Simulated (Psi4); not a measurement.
C2H3N3, charge +2, singlet, at a GFN2-xTB geometry of the parent state (a state made from the parent by changing its charge); B3LYP/3-21G (Psi4).

Input for Psi4:
```
memory 2 GB

molecule {
2 1
C     1.11923740   -0.03272439   -0.00697492
N     0.42204774    1.12248960    0.01417623
C    -0.82487582    0.72748791    0.01555713
N    -0.87641108   -0.61852814   -0.00407798
N     0.36888823   -1.10715438   -0.01853564
H     2.18839575   -0.06992044   -0.01372567
H    -1.68578985    1.36316596    0.02996358
H    -1.67044963   -1.23947616   -0.00866946
}

set {
  basis 3-21g
}

energy('b3lyp')
print_variables()
```

It wrote (shortened):

```
   => Loading Basis Set <=

    Name: 3-21G
    Role: ORBITAL
    Keyword: BASIS

         ---------------------------------------------------------
                                   SCF
               by Justin Turney, Rob Parrish, Andy Simmonett
                          and Daniel G. A. Smith
                              RKS Reference
         ---------------------------------------------------------

  ==> Geometry <==

    Molecular point group: c1
    Full point group: C1

    Geometry (in Angstrom), charge = 2, multiplicity = 1:

       Center              X                  Y                   Z               Mass
    ------------   -----------------  -----------------  -----------------  -----------------
         C            1.102456329974    -0.031924729071    -0.006865765881    12.000000000000
         N            0.405266669974     1.123289260929     0.014285384119    14.003074004430
         C           -0.841656890026     0.728287570929     0.015666284119    12.000000000000
         N           -0.893192150026    -0.617728479071    -0.003968825881    14.003074004430
         N            0.352107159974    -1.106354719071    -0.018426485881    14.003074004430
         H            2.171614679974    -0.069120779071    -0.013616515881     1.007825032230
         H           -1.702570920026     1.363965620929     0.030072734119     1.007825032230
         H           -1.687230700026    -1.238676499071    -0.008560305881     1.007825032230

  Running in c1 symmetry.

  Rotational constants: A =      0.34642  B =      0.33620  C =      0.17062 [cm^-1]
  Rotational constants: A =  10385.39490  B =  10078.99797  C =   5114.95136 [MHz]
  Nuclear repulsion =  166.771669521590155

  Charge       = 2
  Multiplicity = 1
  Electrons    = 34
  Nalpha       = 17
  Nbeta        = 17

  ==> Algorithm <==

  SCF Algorithm Type is DF.
  DIIS enabled.
  MOM disabled.
  Fractional occupation disabled.
  Guess Type is SAD.
  Energy threshold   = 1.00e-06
  Density threshold  = 1.00e-06
  Integral threshold = 1.00e-12

  ==> Primary Basis <==

  Basis Set: 3-21G
    Blend: 3-21G
    Number of shells: 31
    Number of basis functions: 51
    Number of Cartesian functions: 51
    Spherical Harmonics?: false
    Max angular momentum: 1

  ==> DFT Potential <==

   => LibXC <=

    Version 7.1.2
    S. Lehtola, C. Steigemann, M. J. T. Oliveira, and M. A. L. Marques,  SoftwareX 7, 1–5 (2018) (10.1016/j.softx.2017.11.002)

   => Composite Functional: B3LYP <=

    B3LYP Hyb-GGA Exchange-Correlation Functional

    P. J. Stephens, F. J. Devlin, C. F. Chabalowski, and M. J. Frisch,  J. Phys. Chem. 98, 11623 (1994) (10.1021/j100096a001)

    Deriv               =              1
    GGA                 =           TRUE
    Meta                =          FALSE

    Exchange Hybrid     =           TRUE
    MP2 Hybrid          =          FALSE

   => Exchange Functionals <=

    0.0800   Slater exchange
    0.7200         Becke 88

   => Exact (HF) Exchange <=

    0.2000               HF

   => Correlation Functionals <=

    0.1900   Vosko, Wilk & Nusair (VWN5_RPA)
    0.8100   Lee, Yang & Parr

   => LibXC Density Thresholds  <==

    XC_HYB_GGA_XC_B3LYP:  1.00E-15

   => Molecular Quadrature <=

    Radial Scheme          =       TREUTLER
    Pruning Scheme         =           NONE
    Nuclear Scheme         =       TREUTLER

    Blocking Scheme        =         OCTREE
    BS radius alpha        =              1
    Pruning alpha          =              1
    Radial Points          =             75
    Spherical Points       =            302
    Total Points           =         168504
    Total Blocks           =           1303
    Max Points             =            256
    Max Functions          =             50
    Weights Tolerance      =       1.00E-15

   => Loading Basis Set <=

    Name: (3-21G AUX)
    Role: JKFIT
    Keyword: DF_BASIS_SCF

  ==> Integral Setup <==

[...]
    Irrep   Nso     Nmo
   -------------------------
     A         51      51
   -------------------------
    Total      51      51
   -------------------------

  ==> Iterations <==

                           Total Energy        Delta E     RMS |[F,P]|

   @DF-RKS iter SAD:  -240.86746044933292   -2.40867e+02   0.00000e+00
   @DF-RKS iter   1:  -239.66177871079850    1.20568e+00   9.91388e-03 DIIS/ADIIS
   @DF-RKS iter   2:  -238.12283240056871    1.53895e+00   3.14583e-02 DIIS/ADIIS
   @DF-RKS iter   3:  -239.60062176965792   -1.47779e+00   1.16106e-02 DIIS/ADIIS
   @DF-RKS iter   4:  -239.38700613619815    2.13616e-01   1.58447e-02 DIIS/ADIIS
   @DF-RKS iter   5:  -239.72613288168509   -3.39127e-01   7.13002e-03 DIIS/ADIIS
   @DF-RKS iter   6:  -239.51433730976007    2.11796e-01   1.32596e-02 DIIS/ADIIS
   @DF-RKS iter   7:  -239.75463029278089   -2.40293e-01   5.32956e-03 DIIS/ADIIS
   @DF-RKS iter   8:  -239.44365318186198    3.10977e-01   1.48316e-02 DIIS/ADIIS
   @DF-RKS iter   9:  -239.44290944460766    7.43737e-04   1.48590e-02 DIIS/ADIIS
   @DF-RKS iter  10:  -239.80407953824036   -3.61170e-01   1.96936e-03 DIIS/ADIIS
   @DF-RKS iter  11:  -239.80444923201486   -3.69694e-04   2.61102e-03 DIIS/ADIIS
   @DF-RKS iter  12:  -239.80987786209016   -5.42863e-03   1.67748e-03 DIIS/ADIIS
   @DF-RKS iter  13:  -239.81092141160838   -1.04355e-03   1.43047e-03 DIIS/ADIIS
   @DF-RKS iter  14:  -239.81179543432597   -8.74023e-04   1.15753e-03 DIIS/ADIIS
   @DF-RKS iter  15:  -239.81202862160129   -2.33187e-04   1.07632e-03 DIIS/ADIIS
   @DF-RKS iter  16:  -239.81344693990067   -1.41832e-03   2.68327e-04 DIIS/ADIIS
   @DF-RKS iter  17:  -239.81353225822079   -8.53183e-05   1.01167e-04 DIIS/ADIIS
   @DF-RKS iter  18:  -239.81354620594581   -1.39477e-05   1.85035e-05 DIIS
   @DF-RKS iter  19:  -239.81354668885942   -4.82914e-07   6.19182e-06 DIIS
   @DF-RKS iter  20:  -239.81354677780411   -8.89447e-08   8.91833e-07 DIIS
  Energy and wave function converged.

  ==> Post-Iterations <==

   Electrons on quadrature grid:
      Ntotal   =   33.9999974721 ; deviation = -2.528e-06

    Orbital Energies [Eh]
    ---------------------

    Doubly Occupied:

[...]
    Virtual:

[...]
      51A      2.183988

    Final Occupation by Irrep:
              A
    DOCC [    17 ]
    NA   [    17 ]
    NB   [    17 ]

  @DF-RKS Final Energy:  -239.81354677780411

   => Energetics <=

    Nuclear Repulsion Energy =            166.7716695215901552
    One-Electron Energy =                -633.8332631300849016
    Two-Electron Energy =                 253.0038669776869540
    DFT Exchange-Correlation Energy =     -25.7558201469963564
    Empirical Dispersion Energy =           0.0000000000000000
    VV10 Nonlocal Energy =                  0.0000000000000000
    Total Energy =                       -239.8135467778041061

Computation Completed

Properties will be evaluated at   0.000000,   0.000000,   0.000000 [a0]

Properties computed using the SCF density matrix

 Multipole Moments:

 ------------------------------------------------------------------------------------
     Multipole            Electronic (a.u.)      Nuclear  (a.u.)        Total (a.u.)
 ------------------------------------------------------------------------------------

 L = 1.  Multiply by 2.5417464519 to convert [e a0] to [Debye]
 Dipole X            :          0.2259072           -1.1416186           -0.9157114
 Dipole Y            :         -0.0779801            0.0544011           -0.0235790
 Dipole Z            :          0.1208261            0.0074257            0.1282518
 Magnitude           :                                                    0.9249496

 ------------------------------------------------------------------------------------

  Variable Map:
  ----------------------------------------------------------------------------
[...]
  Array Variable Map:
  ----------------------------------------------------------------------------
[...]
[...]
```
